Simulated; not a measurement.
# A barrier at the coupled-cluster level

Start structure (C2H10AlN, singlet), relaxed at PBE0-D4/def2-TZVP:

Al1  (-1.335, 0.696, 0.584)
N2  (-0.151, -0.372, -0.194)
C3  (0.537, -1.440, 0.490)
C4  (0.253, -0.253, -1.573)
H5  (-2.012, 1.813, -0.312)
H6  (-1.679, 0.421, 2.106)
H7  (0.773, 2.254, 1.191)
H8  (0.337, 2.754, 1.539)
H9  (0.208, -1.509, 1.529)
H10  (0.349, -2.413, 0.013)
H11  (1.626, -1.287, 0.491)
H12  (-0.287, 0.560, -2.065)
H13  (0.053, -1.177, -2.134)
H14  (1.329, -0.046, -1.665)
(Å)

The step: C₂H₈AlN ([CH3][N]([CH3])[AlH2]) + H₂ → C₂H₇N (CNC) + AlH₃ (still joined by a long Al–N bond); bonds formed: Al1–H8, N2–H7; bonds broken: H7–H8; bonds weakened to dative contacts: Al1–N2. Program: an electronic-structure code. Basis: def2-TZVPP and def2-QZVPP. Cores are frozen in the correlated methods. Extrapolation: Hartree–Fock as exp(−7.88 √X), correlation as X^−2.97. Energies below are by CCSD(T) at an estimated basis limit (MP2 extrapolated from triple and quadruple zeta, plus CCSD(T) − MP2 in triple zeta).

(1) What are the electronic barrier and the energy of the step, from the start structure to the end structure? (To be estimated.)

No T1 diagnostic of these runs exceeds 0.013.

## Answers

(1) Computed: Barrier 86.9 kJ/mol; step energy -61.9 kJ/mol (downhill); reverse barrier, their difference, 148.7 kJ/mol. Barrier and step energy count from the start structure, the reverse barrier from the end structure.

The saddle point: One imaginary mode of 1144i cm⁻¹.
```csv
pair,start (Å),saddle (Å),end (Å)
Al1–H8,2.82,1.84,1.61
N2–H7,3.11,1.46,1.02
Al1–N2,1.77,1.89,2.05
H7–H8,0.75,0.97,2.94
```

Zero-point energy (harmonic, PBE0-D4): ZPE is 282.3 kJ/mol at the start and 288.3 kJ/mol at the saddle, so the barrier goes from 86.9 to 92.8 kJ/mol.

Labels in which every atom is bracketed show which atoms are joined, not bond orders.

For scale, one of the runs: CCSD(T)/def2-TZVPP, 275 basis functions, launched by `dft run in.yaml --threads 4 --pin off --events-out ev --progress --plain --max-ram 9574MiB`. Hardware: 4 CPU threads of an Arm Neoverse V1, shared host. Wall time 3.2 min; peak host memory 7.4 GiB.
